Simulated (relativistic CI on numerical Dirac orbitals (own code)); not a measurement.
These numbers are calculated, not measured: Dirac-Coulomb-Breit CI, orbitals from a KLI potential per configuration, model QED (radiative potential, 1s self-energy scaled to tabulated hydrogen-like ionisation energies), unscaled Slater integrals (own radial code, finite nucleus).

CI space (outside the closed core [Ar] 3d10): 4s2 4p2, 4s2 4p 4d, 4s 4p3, 4s2 4d2, 4s2 4p 4f, 4p4, 4s 4p2 4d, 4s2 4f2, 4s 4p2 4f, 4p2 4d2, 4s2 4d 4f, 4s 4p 4d2, 4p3 4d, 4p2 4f2, 4s 4p 4d 4f, 4p3 4f, 4s 4p 4f2, 4s2 4d 5s, 4s2 4p 5s, 4p2 4d 4f, 4s2 4f 5s, 4s2 4p 5p, 4s 4p 4d 5s, 4p3 5s, 4s2 4p 5d, 4s 4p2 5s, 4s 4p 4f 5s, 4s2 4p 5f, 4s2 4p 5g, 4p2 4d 5s, 4s 4p2 5p, 4s2 5s2, 4p2 4f 5s, 4s 4p2 5d, 4s2 4p 6s, 4s 4p2 5f. Levels of other configurations are missing.

At this charge energies of transitions that change n are usually good to better than 1 %, and those within a shell (Δn = 0) to a few per cent.

Outline of the computed level scheme of Bh LXXVI. Lowest level of each configuration: 4s2 4p2 3P_0 at 0.00 eV; 4s 4p3 3P°_2 at 917.06 eV; 4s2 4p 4d 3F°_2 at 996.41 eV; 4s 4p2 4d 3D_1 at 1194.64 eV; 4s2 4p 4f 3G_3 at 1440.39 eV; 4s 4p2 4f 3F°_2 at 1639.47 eV; 4p4 3P_2 at 1864.25 eV.

Some strong electric-dipole decays among the lowest 45 levels: 4s2 4p 4d 3D°_1 → 4s2 4p2 3P_0 (3.8e+13 s⁻¹); 4s2 4p 4d 3P°_0 → 4s2 4p2 3P_1 (2.7e+13 s⁻¹); 4s2 4p 4d 3P°_1 → 4s2 4p2 3P_1 (2.5e+13 s⁻¹); 4s2 4p 4d 3F°_3 → 4s2 4p2 1D_2 (2.2e+13 s⁻¹); 4s2 4p 4d 3D°_2 → 4s2 4p2 1D_2 (2.1e+13 s⁻¹); 4s 4p3 1D°_2 → 4s2 4p2 1D_2 (1.9e+13 s⁻¹); 4s 4p3 3S°_1 → 4s2 4p2 1D_2 (1.8e+13 s⁻¹); 4p4 1S_0 → 4s 4p3 1P°_1 (1.4e+13 s⁻¹).

LS names give the leading component of a level, which can be under half, so a name can repeat, a term be missing and a line seem to break the LS rules.

The run behind this took 3.2 s (wall time) on one thread (processor not recorded).
